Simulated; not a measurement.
Q: These are the eigenvalues of the occupied orbitals of an atom or ion with whole-number occupations (eV). Calculated with a radial shooting solver on a logarithmic mesh with Libxc functionals: scalar-relativistic Kohn-Sham, LDA (Slater exchange, Perdew-Wang correlation), spin-polarised, spherical densities, finite nucleus; Fermi nuclear charge, rms radius of each element as measured or else 0.836 A^(1/3) + 0.57 fm.

| orbital | eigenvalue |
|---|---|
| 1s up | -206709.7 |
| 1s down | -206709.6 |
| 2s up | -42669.78 |
| 2s down | -42669.70 |
| 2p up | -31420.59 |
| 2p down | -31420.52 |
| 3s up | -11522.04 |
| 3s down | -11521.99 |
| 3p up | -8533.293 |
| 3p down | -8533.240 |
| 3d up | -6818.930 |
| 3d down | -6818.866 |
| 4s up | -3345.205 |
| 4s down | -3345.126 |
| 4p up | -2379.353 |
| 4p down | -2379.274 |
| 4d up | -1728.416 |
| 4d down | -1728.329 |
| 4f up | -1137.527 |
| 4f down | -1137.444 |
| 5s up | -901.1577 |
| 5s down | -901.0097 |
| 5p up | -576.3074 |
| 5p down | -576.1550 |
| 5d up | -336.4610 |
| 5d down | -336.2848 |
| 6s up | -183.7687 |
| 6s down | -183.3121 |
| 5f up | -118.9270 |
| 5f down | -118.6752 |
| 6p up | -92.7597 |
| 6p down | -92.0141 |
| 6d up | -27.6054 |
| 6d down | -26.4976 |
| 7s up | -22.7701 |
| 7p up | -6.4702 |
| 7p down | -5.5745 |

Which element is it, and in what charge state? The configuration may be excited. Open shells, if any, are filled with parallel spins first.

A: Z = 115, moscovium, charge 0: Mc in [Rn] 5f14 6d9 7s1 7p5. The list shows which subshells hold electrons but not how many an open one holds; the 1s level, -7596.4 hartree, gives Z - s = 123.3 by -(Z - s)^2/2, which with screening and relativity narrows Z to a few neighbours, and the depths of the outer levels then fix element, charge and occupations together.

The run behind this took 0.36 s of wall time on one thread (processor not recorded).
